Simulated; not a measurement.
Reactions of CH₆BFSi, SMILES `FBC[SiH3]`.

Gas-phase electronic energies from the program, PBE0-D4/def2-TZVP geometries. CBS: MP2 limit from def2 TZ/QZ plus the TZ coupled-cluster correction, frozen cores. This one scheme is used for every species, atoms too. DFT in def2-TZVPP. No spin–orbit coupling; open shells (•) take unrestricted orbitals. Spin–orbit coupling would lower the free atoms: a little for B, C, F, Si. Bonds to As, Se, Zn are less sure, by a few kJ/mol each and by 10 to 20 or more in all where they break to atoms, as the def2 sets lack core-valence functions. Scalar relativity is left out up to krypton. One conformer a species, not always the lowest.

| reaction | CCSD(T)/CBS(def2) (eV) |
| --- | --- |
| `FBC[SiH3]` + `C[O][Zn][F]` → `COBF` + `[F][Zn][CH2][SiH3]` | ? |
| `FBC[SiH3]` + `C=C[Si](O)(Cl)Cl` → `C=CBC[SiH3]` + `O[Si](F)(Cl)Cl` | -0.07 |
| `FBC[SiH3]` + H₂S → `[SiH3]CBS` + H–F | 0.51 |
| `FBC[SiH3]` → `CB(F)[SiH3]` | 0.36 |
| `FBC[SiH3]` + `CC[SeH]` → `CC[Se]BF` + `C[SiH3]` | -0.60 |
| `FBC[SiH3]` + `[SiH3]CC[AsH2]` → `[SiH3]CB[AsH2]` + `FCC[SiH3]` | ? |
| `FBC[SiH3]` + `OCF` → `FBOCF` + `C[SiH3]` | -1.21 |
| `FBC[SiH3]` → `CBF` + `[SiH2]` | 2.52 |
| `FBC[SiH3]` + `F[SiH2][SiH3]` → `F[SiH2]BC[SiH3]` + `F[SiH3]` | 0.32 |
| `FBC[SiH3]` → B• + C• + F• + 6 H• + Si• | ? |

(1) Fill in the missing values. (Best estimate.)

Largest T1 diagnostic: 0.017, for `C[O][Zn][F]`.

## Answers

(1) The calculation gave: `FBC[SiH3]` + `C[O][Zn][F]` → `COBF` + `[F][Zn][CH2][SiH3]`: -1.20 eV; `FBC[SiH3]` + `[SiH3]CC[AsH2]` → `[SiH3]CB[AsH2]` + `FCC[SiH3]`: +1.76 eV; `FBC[SiH3]` → B• + C• + F• + 6 H• + Si•: +37.47 eV.

Wall-clock times of runs on species here (2 to 14 atoms): PBE0-D4/def2-TZVPP single point (24 runs), 0.15 to 12 s each on 2 to 4 threads, plus one NVIDIA H100 GPU for one of the runs; PBE0-D4/def2-TZVP vibrational analysis (18 runs), 0.9 s to 3.5 min each on 2 to 4 threads, plus one NVIDIA H100 GPU for one of the runs. They ran on various AMD EPYC, Arm Neoverse and Intel Xeon processors (where recorded). Some hosts and some GPUs were shared with other jobs. The program was a development build.
